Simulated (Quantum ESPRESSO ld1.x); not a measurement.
Neutral actinium, configuration [Rn] 7s2 7p1 (not the ground configuration).

Calculated with ld1.x of Quantum ESPRESSO 7.5: scalar-relativistic Kohn-Sham, LDA (Slater exchange, Perdew-Wang correlation), spin-polarised, spherical densities, point nucleus; open shells are filled with parallel spins first.

Energy parts (eV):
total: -699081.2
kinetic: 812075.7
electron-nucleus: -1761383.0
Hartree: 261974.1
exchange-correlation: -11748.0

Orbitals (lengths in bohr, moments of r in powers of bohr; <r^-3> diverges for s and p1/2; r(max) is where P^2 peaks; r(90%) holds 90 % of the orbital's charge):
| orbital | occ. | eigenvalue (eV) | r(90%) | <r^-3> | <1/r> | r(max) |
|---|---|---|---|---|---|---|
| 1s up | 1 | -107046 | 0.0264 | - | 115.9 | 0.008610 |
| 1s down | 1 | -107046 | 0.0264 | - | 115.9 | 0.008610 |
| 2s up | 1 | -19764.7 | 0.0939 | - | 27.29 | 0.05079 |
| 2s down | 1 | -19764.7 | 0.0939 | - | 27.29 | 0.05079 |
| 2p up | 3 | -16596.5 | 0.0910 | 41300 | 23.15 | 0.04304 |
| 2p down | 3 | -16596.5 | 0.0910 | 41300 | 23.15 | 0.04304 |
| 3s up | 1 | -4930.12 | 0.228 | - | 10.08 | 0.1436 |
| 3s down | 1 | -4930.11 | 0.228 | - | 10.08 | 0.1436 |
| 3p up | 3 | -4043.39 | 0.238 | 9887 | 8.905 | 0.1455 |
| 3p down | 3 | -4043.39 | 0.238 | 9887 | 8.905 | 0.1455 |
| 3d up | 5 | -3235.53 | 0.223 | 1131 | 8.295 | 0.1187 |
| 3d down | 5 | -3235.53 | 0.223 | 1131 | 8.295 | 0.1187 |
| 4s up | 1 | -1225.90 | 0.483 | - | 4.384 | 0.3204 |
| 4s down | 1 | -1225.90 | 0.483 | - | 4.384 | 0.3204 |
| 4p up | 3 | -935.960 | 0.524 | 2553 | 3.883 | 0.3410 |
| 4p down | 3 | -935.956 | 0.524 | 2553 | 3.883 | 0.3410 |
| 4d up | 5 | -631.371 | 0.559 | 263.9 | 3.506 | 0.3447 |
| 4d down | 5 | -631.367 | 0.559 | 263.9 | 3.506 | 0.3447 |
| 4f up | 7 | -303.434 | 0.590 | 57.70 | 3.154 | 0.3016 |
| 4f down | 7 | -303.430 | 0.590 | 57.71 | 3.154 | 0.3016 |
| 5s up | 1 | -265.245 | 1.01 | - | 1.948 | 0.6732 |
| 5s down | 1 | -265.237 | 1.01 | - | 1.948 | 0.6732 |
| 5p up | 3 | -177.476 | 1.15 | 575.6 | 1.682 | 0.7482 |
| 5p down | 3 | -177.467 | 1.15 | 575.6 | 1.682 | 0.7482 |
| 5d up | 5 | -82.5506 | 1.41 | 46.77 | 1.372 | 0.8574 |
| 5d down | 5 | -82.5379 | 1.40 | 46.77 | 1.372 | 0.8573 |
| 6s up | 1 | -43.1528 | 2.26 | - | 0.8230 | 1.458 |
| 6s down | 1 | -43.1225 | 2.26 | - | 0.8230 | 1.458 |
| 6p up | 3 | -22.4348 | 2.83 | 91.28 | 0.6576 | 1.742 |
| 6p down | 3 | -22.3979 | 2.82 | 91.39 | 0.6580 | 1.742 |
| 7s up | 1 | -5.3194 | 5.98 | - | 0.3041 | 3.618 |
| 7s down | 1 | -5.0506 | 5.94 | - | 0.3075 | 3.584 |
| 7p up | 1 | -2.1213 | 8.37 | 8.502 | 0.2166 | 4.938 |
| 7p down | 0 | -1.8047 | 8.59 | 8.379 | 0.2144 | 4.928 |

The highest occupied level is 7p up at -2.121 eV. Spin moment in Bohr magnetons: 1.

Run on one thread of a shared host, so times are rough (Intel(R) Xeon(R) Processor @ 2.60GHz): 0.99 s of CPU time, 1 s wall, 37 iterations on 1779 mesh points.
